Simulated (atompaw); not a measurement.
## PBEsol PAW (atompaw) dataset for F, non-relativistic all-electron reference.

The input file (atompaw 4.2.0.5):

```
F 9
GGA-PBESOL loggrid 1500 logderivrange -4 5 226
2 2 0 0 0 0
2 1 5
0 0 0
c
v
v
1
1.60 1.30 1.50 1.55
y
-0.9
n
y
-0.3
n
modrrkj vanderbiltortho sinc
bessel
1.60
1.60
1.60
1.60
PWSCFOUT
UPFDX 0.0125d0 UPFXMIN -7.d0 UPFZMESH 9.d0
END
```

Command:

```bash
atompaw < F.input > F.log
```

The program printed (summary file):

```
Completed calculations for F (AE)

 Exchange-correlation type: GGA, Perdew-Burke-Ernzerhof modified (PBEsol)

 Radial integration grid is logarithmic
 r0 =   8.4897475E-04 h =   7.6407728E-03   n =      1500 rmax =   8.0000000E+01

 Non-relativistic calculation

 AEatom converged in  27 iterations
   nz     =   9.00
   delta  =       6.987479899789E-17

 All Electron Orbital energies:
  n  l      occupancy      energy
  1  0      2.0000000E+00 -4.8541235E+01
  2  0      2.0000000E+00 -2.1785898E+00
  2  1      5.0000000E+00 -8.1301923E-01

 Total energy
   Total                    :     -198.70991198620413

 ---
 Completed calculations for F (SC)

 Exchange-correlation type: GGA, Perdew-Burke-Ernzerhof modified (PBEsol)

 Radial integration grid is logarithmic
 r0 =   8.4897475E-04 h =   7.6407728E-03   n =      1500 rmax =   8.0000000E+01

 Non-relativistic calculation

 SCatom converged in   1 iterations
   nz     =   9.00
   delta  =       2.695927922171E-18

 Valence Electron Orbital energies:
  n  l      occupancy      energy
   2  0      2.0000000E+00 -2.1785898E+00
   2  1      5.0000000E+00 -8.1301923E-01

 Total energy
   Total                    :     -198.70991198639098
   Valence                  :      -58.42386765279916

 PAW parameters:
       lmax =            1
         rc =    1.6113553190714831
        irc =          989
   rc_shape =    1.3008375261375502
    rc_vloc =    1.5042150134942220
    rc_core =    1.5509245796121587
   Vloc: truncated form - Vps(r)=A.sin(qr)/r for r<rc
   Projector type: modified RKKJ projectors + Vanderbilt ortho.
   Sinc^2 compensation charge shape zeroed at   1.3008E+00

 Number of basis functions     4
 No.   n  nodes  l      Energy         Cp coeff         Occ
  1    2    1    0   -0.2178590E+01  0.4894661E+02  0.2000000E+01
  2  999    2    0   -0.9000000E+00  0.1635966E+01  0.0000000E+00
  3    2    0    1   -0.8130192E+00  0.7447347E+00  0.5000000E+01
  4  999    1    1   -0.3000000E+00  0.1454117E-01  0.0000000E+00

 Eigenvalues of overlap operator (in the basis of projectors):
    1        7.21561976E-03
    2        5.96277010E-02
    3        6.55389799E+00
    4        2.89759273E+01

 Orbital leakage outside PAW augmentation regions
   orb  is_core?  %out_of_sphere
   1 0    T           0.00
   2 0    F          10.33
   2 1    F          17.83

 Summary of PAW energies
   Total valence energy     :    -58.42386766408458
   Smooth energy            :     20.19253673073231
   One center               :    -78.61640439481690
   Smooth kinetic           :     12.91812151164025
   Vloc energy              :      5.42592130484031
   Smooth exch-corr         :     -4.69665829326200
   One-center xc            :    -15.08781164489987
```

The run took about 0.36 s on one core of a shared server CPU.
